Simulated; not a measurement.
`FC[SiH2][SiH2]F` + H₂ → `C[SiH2][SiH2]F` + H–F at 500 K and 1 bar (hydrogenolysis of a C–F bond).

Program: an electronic-structure code. Geometries: PBE0-D4/def2-TZVP. ΔE: electronic, gas phase. CCSD(T)/CBS adds triple-zeta CCSD(T) − MP2 to the extrapolated MP2 energy (def2 sets, frozen cores). This one scheme is used for every species. Each species was taken in one conformer, which may not be the lowest.

```json
{"species": "`FC[SiH2][SiH2]F`", "CCSD(T)/CBS energy (Eh)": "-819.44343", "H − E (kJ/mol)": "227.1", "S (J/(mol·K))": "445.4"}
{"species": "H₂", "CCSD(T)/CBS energy (Eh)": "-1.17544", "H − E (kJ/mol)": "41.0", "S (J/(mol·K))": "145.5"}
{"species": "`C[SiH2][SiH2]F`", "CCSD(T)/CBS energy (Eh)": "-720.27653", "H − E (kJ/mol)": "241.6", "S (J/(mol·K))": "418.6"}
{"species": "H–F", "CCSD(T)/CBS energy (Eh)": "-100.39570", "H − E (kJ/mol)": "39.4", "S (J/(mol·K))": "188.7"}
```

H − E and S are ideal-gas, rigid-rotor, harmonic terms from PBE0-D4/def2-TZVP, for one conformer and one mirror image of each species. The MP2-based limit puts H₂ 0.8 mEh under its directly extrapolated value; such offsets cancel only in part. 1 Eh = 2625.50 kJ/mol, R = 8.31446 J/(mol·K).

Task: By hand: ΔE, ΔH, ΔS and ΔG.

Result: ΔE = (-720.27653) + (-100.39570) − (-819.44343) − (-1.17544) = -0.05336 Eh = -140.1 kJ/mol. Δ(H − E) = 241.6 + 39.4 − 227.1 − 41.0 = 12.9, so ΔH = -127.2 kJ/mol. ΔS = 418.6 + 188.7 − 445.4 − 145.5 = 16.4 J/(mol·K). ΔG = -127.2 − 500 × (16.4)/1000 = -135.4 kJ/mol.

Task: By hand: the equilibrium constant, and the temperature at which ΔG would vanish if ΔH and ΔS stayed fixed.

Result: log₁₀ K = −ΔG/(RT ln 10) = 14.1. ΔH and −TΔS have one sign here, so there is no such temperature.

ΔH outweighs TΔS. A doubt of 5 kJ/mol in ΔE shifts log₁₀ K by 0.5 here. Other conformers and mirror images would add mixing entropy, several J/(mol·K) or more a flexible species. Modes under 60 cm⁻¹, often nearly free rotors, make the harmonic entropy too high. These are equilibria of isolated gas molecules and say nothing of rates. Largest T1 diagnostic: 0.012 (customary marks: 0.02 for closed shells, 0.045 for open ones).

Wall times of runs on species here (2 to 11 atoms): PBE0-D4/def2-TZVP relaxation (4 runs), 0.15 to 61 s each; PBE0-D4/def2-TZVP vibrational analysis (4 runs), 0.15 s to 3.8 min each. They ran on 2 to 4 threads of AMD EPYC 7B13 or Arm Neoverse N1 (where recorded). Some hosts were shared with other jobs. The program was a development build.
